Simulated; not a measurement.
The numbers below are computed, except where a source is named.
All-electron atom: Ho in [Xe] 4f11 7s2 (not the ground configuration). Code: a radial shooting solver on a logarithmic mesh with Libxc functionals. Model: Dirac Kohn-Sham, BP86, spin-unpolarised, spherical densities, point nucleus; open shells fill j = l - 1/2 first.

X-ray form factor f0, the Fourier transform of the density (f0(0) = 67):

sin(theta)/lambda (1/angstrom),f0 (electrons)
0.05,64.687
0.1,62.338
0.15,59.620
0.2,56.165
0.25,52.607
0.3,49.171
0.4,43.012
0.5,37.907
0.6,33.654
0.8,26.958
1,22.180
1.25,18.326
1.5,15.897
2,12.380

Timing: the calculation behind this took 0.32 s (wall time) on one thread (processor not recorded).
